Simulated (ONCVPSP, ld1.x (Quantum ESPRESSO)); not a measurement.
Pseudopotentials across the periodic table

Generated with ld1.x 7.5 (TM, RRKJ, ultrasoft, PAW), atompaw 4.2 or ONCVPSP 4.0.1. The cutoff is in Ry: for ld1.x and atompaw files where the sum of valence levels is converged to 10 mRy in a Bessel basis, for ONCV files where the hardest occupied wave has 1 mHa per electron of residual kinetic energy. The error is the largest all-electron minus pseudo excitation energy over each file’s own four to seven test configurations (ionisations up to +4, promotions, holes and added fractions of an electron), all of which were solved. The labels leave out finer settings (local radius, basis sizes, second energies), which also bear on the numbers. Spin-polarised tests are not counted. The rows are a selection from randomly drawn settings: files with unsolved tests, undetermined cutoffs or missed reference levels are left out.

A true bound ghost makes a file unfit for plane-wave use even where its test errors are small: the radial tests pick states by their node count and pass the ghost by.

```csv
element,potential,cutoff (Ry),largest error (meV),bound ghosts
Ar,"ONCV, BLYP, fully relativistic, rc 0.65/0.75 (sp), local smoothed, core correction yes, reference 2s2 2p6 3s2 3p6, qcut 15.5/16, projectors 2/2",260,+1513,none
Sc,"PAW, PBEsol, scalar-relativistic, rc 1.90/1.70/2.30 (spd), local smoothed, core correction yes, reference 3s2 3p6 3d0 4s0 4p0",30,-11,none
Sb,"TM, revPBE, scalar-relativistic, rc 1.50/1.90/1.70 (spd), local s, core correction no, reference 4d10 5s2 5p3",90,-147,none
Cs,"ONCV, PBE, scalar-relativistic, rc 2.80/1.90/2.65 (spd), local smoothed, core correction yes, reference 5s2 5p6 6s1, qcut 4.2/4.5/3.1, projectors 2/3/1",18,-6.3,none
La,"ONCV, BLYP, fully relativistic, rc 2.70/2.40/3.85/4.10 (spdf), local smoothed, core correction no, reference 5s2 5p6 5d1 6s1.5 6p0.5, qcut 5.6/4.7/4.9/2.5, projectors 2/2/2/3",20,-0.3,none
Re,"ONCV, PW91, scalar-relativistic, rc 1.75/1.15/1.85/0.85 (spdf), local smoothed, core correction yes, reference 4f14 5s2 5p6 5d5 6s1.5, qcut 5.3/5.8/5.3/20.1, projectors 3/2/2/2",346,-14,none
Pt,"ONCV, PBEsol, scalar-relativistic, rc 1.40/1.80/2.35/2.00 (spdf), local smoothed, core correction yes, reference 5s2 5p6 5d9 6s0.5, qcut 8.2/9.6/7.2/6.2, projectors 2/1/2/2",52,-288,none
```

(1) Fill in the row for Hg: ONCV, PBE, scalar-relativistic, rc 1.60/1.80/1.75 (spd), local smoothed, core correction yes, reference 5s2 5p6 5d10 6s1.5, qcut 8.4/7/7.4, projectors 2/3/1.

(2) Fill in the row for No: ONCV, PBE, scalar-relativistic, rc 1.95/2.05/2.05/0.85 (spdf), local smoothed, core correction yes, reference 5f14 6s2 6p6 7s1.5 7p0.5, qcut 7.8/7.1/4.8/14.5, projectors 2/2/3/2.

Results:

(1) cutoff 57 Ry, largest error -22 meV, bound ghosts: none.

(2) cutoff 210 Ry, largest error -15 meV, bound ghosts: s, p, d.

Time and hardware: 9 timed runs behind this needed 2.8 to 14 s of wall time each (median 6 s), on one thread (processor not recorded).
